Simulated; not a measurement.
Born–Oppenheimer molecular dynamics of FH$_{6}$NOSi (10 atoms, charge 0, multiplicity 1). It starts at the highest image of a converged band, a first-order saddle point between two minima.

Method: RHF/def2-SVP.

- ensemble: NVE (velocity Verlet)
- time step: 0.5 fs
- steps asked: 200
- starting velocities drawn for: 300 K
- seed: 6501

First frame:

```xyz
10
Properties=species:S:1:pos:R:3
Si 0.165 -0.279 0.006
O 0.287 0.153 1.952
H -0.451 0.472 2.448
H 1.125 0.797 -0.254
H -1.294 -0.095 0.108
F 0.176 -0.972 -1.493
N 0.841 -1.770 0.892
H 0.327 -2.621 0.734
H 1.815 -1.959 0.716
H 0.598 -1.034 1.857
```

(1) What does the run give?

(2) What happens to the structure?

(3) How do temperature and energy run in time?

Answers

(1) All steps were run.

```json
{"steps done": "200", "time covered": "100 fs", "mean temperature over the second half": "1159 K", "spread of the potential energy over the second half": "12.0 meV per atom", "mean potential energy of the second half above the start": "-88.8 meV per atom"}
```

The conserved energy stayed within 0.33 meV per atom of its start (net change 0.036 meV per atom), so the integration is sound. The kinetic energy rose, since the run started high on the potential surface and went downhill. It ends in pieces (FH4NSi + H2O), so much of that is their flight and rotation, not heat. A run of 0.1 ps of so small a system gives no equilibrium averages. The orbitals stay closed-shell, which can raise the energy where a bond breaks towards radicals; this wasn't checked here.

(2) Between its relaxed ends the band would form Si1–N7, O2–H10 and break Si1–O2, N7–H10. These pairs go: Si1–N7 1.86 → 1.71 Å, O2–H10 1.23 → 0.90 Å, Si1–O2 2.00 → 4.54 Å, N7–H10 1.24 → 5.28 Å. In the last frame they stand as after the step (other bonds may differ from the relaxed reactants and products). It ends as FH4NSi + H2O. Pairs count as bonded within 1.25 times the sum of covalent radii (0.12 Å more for H–H). Another seed would give other details.

(3) 
```tsv
time (fs)	T (K)	potential energy less start (eV)	conserved less start (meV/atom)
0	300	0.000	0.00
3	230	0.074	0.08
6	180	0.125	0.11
9	237	0.065	-0.01
12	287	0.015	0.10
15	414	-0.117	0.08
18	641	-0.354	-0.17
21	709	-0.423	-0.01
24	657	-0.367	0.18
27	765	-0.483	-0.23
30	917	-0.641	-0.31
33	920	-0.640	0.14
36	988	-0.710	0.15
39	1055	-0.782	-0.07
42	1107	-0.835	-0.11
45	1062	-0.787	0.11
48	1137	-0.863	0.17
51	1358	-1.097	-0.21
54	1362	-1.101	-0.24
57	1205	-0.935	0.10
60	1210	-0.939	0.20
63	1270	-1.003	0.00
66	1294	-1.029	-0.14
69	1279	-1.014	-0.09
72	1122	-0.849	0.10
75	1031	-0.757	-0.10
78	1061	-0.789	-0.18
81	1079	-0.805	0.05
84	1076	-0.801	0.13
87	1050	-0.776	0.02
90	1051	-0.777	-0.07
93	1006	-0.730	-0.05
96	1062	-0.787	0.02
99	1247	-0.980	-0.09
```

The run took 4 min on 1 thread of Arm Neoverse V2 (shared host), peak memory 0.15 GiB.
